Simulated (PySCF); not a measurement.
Choosing a molecule for a target property.

Each SMILES stands for a single optimised conformer of the isolated species, non-relativistic unless stated. Electronic properties by PySCF.

The conformers computed, where there is a choice (atom-mapped SMILES and torsion angles):
- `[CH3:1][C:2]([CH3:3])=[P:4][CH2:5][CH2:6][CH2:7][OH:8]`: C2–P4–C5–C6 88°, P4–C5–C6–C7 61°, C5–C6–C7–O8 -58°, H–O8–C7–C6 -65°
- `[CH3:1][CH:2]([CH3:3])/[C:4](=[CH:5]/[Cl:6])[C:7](=[O:8])[Cl:9]`: C1–C2–C4–C5 -19°, C2–C4–C7–O8 -43°
- `[CH2:1]=[CH:2][CH2:3][CH2:4][Si@@H:5]([CH3:6])[CH:7]([CH3:8])[CH3:9]`: C1–C2–C3–C4 120°, C2–C3–C4–Si5 176°, C3–C4–Si5–C6 58°, C4–Si5–C7–C8 -178°
- `[CH3:1][CH2:2][CH2:3][P:4]1(=[O:5])[CH2:6][CH2:7][CH2:8]1`: C1–C2–C3–P4 62°, C2–C3–P4–O5 43°
- `[CH3:1][CH:2]([CH3:3])/[C:4]([Cl:5])=[CH:6]/[C:7](=[O:8])[Cl:9]`: C1–C2–C4–Cl5 61°, C4–C6–C7–O8 0°
- `[CH3:1][C:2]([CH3:3])([CH3:4])[P:5]1(=[O:6])[CH2:7][CH2:8]1`: C1–C2–P5–O6 -59°
- `[CH3:1][CH2:2][CH2:3][PH:4][CH2:5][C:6]([CH3:7])=[O:8]`: C1–C2–C3–P4 178°, C2–C3–P4–C5 174°, C3–P4–C5–C6 -53°, P4–C5–C6–C7 120°

Question: Wanted: dipole moment between 3.7 D and 4.3 D (PBE0/pcSseg-1) and HOMO energy below -7 eV (PBE0/pcSseg-1), at GFN2-xTB geometries. Which candidate meets both?
A. `CCCP1(=O)CCC1`
B. `CC(C)/C(=C/Cl)C(=O)Cl`
C. `CC(C)=PCCCO`
D. `C=CCC[Si@@H](C)C(C)C`
E. `CC(C)/C(Cl)=C/C(=O)Cl`

Answer: A. Computed values:
```
              species  dipole moment  HOMO energy
 C=CCC[Si@@H](C)C(C)C         0.51 D     -7.29 eV
          CC(C)=PCCCO         2.95 D     -6.10 eV
CC(C)/C(=C/Cl)C(=O)Cl         3.59 D     -7.83 eV
        CCCP1(=O)CCC1         3.82 D     -7.40 eV
CC(C)/C(Cl)=C/C(=O)Cl         4.81 D     -8.14 eV
```

Question: Wanted: HOMO–LUMO gap below 5.6 eV (PBE0/pcSseg-1) and smallest rotational constant below 1 GHz (GFN2-xTB), at GFN2-xTB geometries. Which candidate meets both?
A. `CCCP1(=O)CCC1`
B. `CC(C)(C)P1(=O)CC1`
C. `CCCPCC(C)=O`
D. `C(O)CCP=C(C)C`
E. `CC(C)/C(=C/Cl)C(=O)Cl`

Answer: D. Computed values:
```csv
species,HOMO–LUMO gap,smallest rotational constant
C(O)CCP=C(C)C,5.45 eV,0.906 GHz
CC(C)/C(=C/Cl)C(=O)Cl,5.79 eV,0.662 GHz
CCCPCC(C)=O,6.27 eV,0.758 GHz
CC(C)(C)P1(=O)CC1,7.89 eV,1.274 GHz
CCCP1(=O)CCC1,8.36 eV,1.148 GHz
```

Cost: 7 timed runs behind this (PBE0/pcSseg-1 NMR shielding; inputs of 17 to 27 atoms) needed 36 s to 2.2 min of wall time each (median 65 s), on one thread of various Arm Neoverse processors (where recorded). Some hosts were shared with other jobs, which can slow a run.
